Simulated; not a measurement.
Ionisation ladder of mercury, from Hg I to Hg XXII. Each ion is in the ground configuration listed by NIST, and IE = E(next ion) - E(this ion). Method: scalar-relativistic Kohn-Sham, BLYP, spin-polarised, spherical densities, finite nucleus; open shells are filled with parallel spins first (spin-orbit coupling, left out, can overturn this in heavy ions); Fermi nuclear charge, rms radius 5.4648 fm; computed with a radial shooting solver on a logarithmic mesh with Libxc functionals.

species,configuration,E (hartree),"IE, Delta-SCF (eV)",-e(HOMO) (eV),HOMO,<r> HOMO (bohr),"IE, NIST (eV)",kind,error (eV)
Hg I,[Hg],-19619.0010,10.526,6.784,6s,2.71,10.438,exp.,+0.088
Hg II,[Xe] 4f14 5d10 6s1,-19618.6142,19.226,15.048,6s up,2.51,18.757,exp.,+0.470
Hg III,[Xe] 4f14 5d10,-19617.9077,35.225,28.666,5d,1.45,34.49,exp.,+0.735
Hg IV,[Xe] 4f14 5d9,-19616.6132,49.033,41.979,5d down,1.39,48.6,exp.,+0.483
Hg V,[Xe] 4f14 5d8,-19614.8113,63.735,56.264,5d down,1.34,61.2,exp.,+2.535
Hg VI,[Xe] 4f14 5d7,-19612.4690,79.209,71.375,5d down,1.30,76.6,exp.,+2.609
Hg VII,[Xe] 4f14 5d6,-19609.5582,95.386,87.215,5d down,1.27,93,exp.,+2.386
Hg VIII,[Xe] 4f14 5d5,-19606.0528,116.87,108.13,5d up,1.23,114,theory,+3.0
Hg IX,[Xe] 4f14 5d4,-19601.7578,134.81,125.80,5d up,1.20,134,theory,+0.8
Hg X,[Xe] 4f14 5d3,-19596.8036,153.27,144.02,5d up,1.18,153,theory,+0.3
Hg XI,[Xe] 4f14 5d2,-19591.1711,172.18,162.72,5d up,1.15,173,theory,-0.8
Hg XII,[Xe] 4f14 5d1,-19584.8436,191.47,181.85,5d up,1.13,193,semi-emp.,-1.2
Hg XIII,[Xe] 4f14,-19577.8071,282.04,270.89,5p,0.954,277,semi-emp.,+5.1
Hg XIV,[Kr] 4d10 4f14 5s2 5p5,-19567.4423,304.84,293.60,5p down,0.942,307,theory,-2.2
Hg XV,[Kr] 4d10 4f14 5s2 5p4,-19556.2397,327.84,316.50,5p down,0.931,332,theory,-4.2
Hg XVI,[Kr] 4d10 4f14 5s2 5p3,-19544.1917,356.46,344.68,5p up,0.920,357,theory,-0.5
Hg XVII,[Kr] 4d10 4f14 5s2 5p2,-19531.0920,380.57,368.72,5p up,0.910,402,theory,-21.4
Hg XVIII,[Kr] 4d10 4f14 5s2 5p1,-19517.1064,404.73,392.90,5p up,0.901,429,theory,-24.3
Hg XIX,[Kr] 4d10 4f14 5s2,-19502.2328,508.32,479.98,5s,0.820,477,theory,+31.3
Hg XX,[Kr] 4d10 4f13 5s2,-19483.5525,524.94,511.91,5s down,0.808,530,theory,-5.1
Hg XXI,[Kr] 4d10 4f13 5s1,-19464.2613,555.07,541.72,5s up,0.801,560,theory,-4.9
Hg XXII,[Kr] 4d10 4f13,-19443.8629,618.69,596.07,4f down,0.447,590,theory,+28.7

Reference values: NIST Atomic Spectra Database (exp. = measured, semi-emp. = semi-empirical, theory = theoretical value adopted there). Errors are taken from the NIST values before rounding. The ionisation energy per charge of the ion left behind rises most, in proportion, at Hg XIII ([Xe] 4f14), from 15.956 to 21.695 eV. Against the entries that are not theoretical the mean signed error is +2.0 % and the largest +4.1 %. Open shells are spherical and high-spin; term and fine-structure splittings are not resolved. Spin-orbit splitting is averaged out at the scalar-relativistic level.

Timing: 23 timed runs behind this took 0.21 to 0.34 s of wall time each (median 0.27 s), on one thread (processor not recorded).
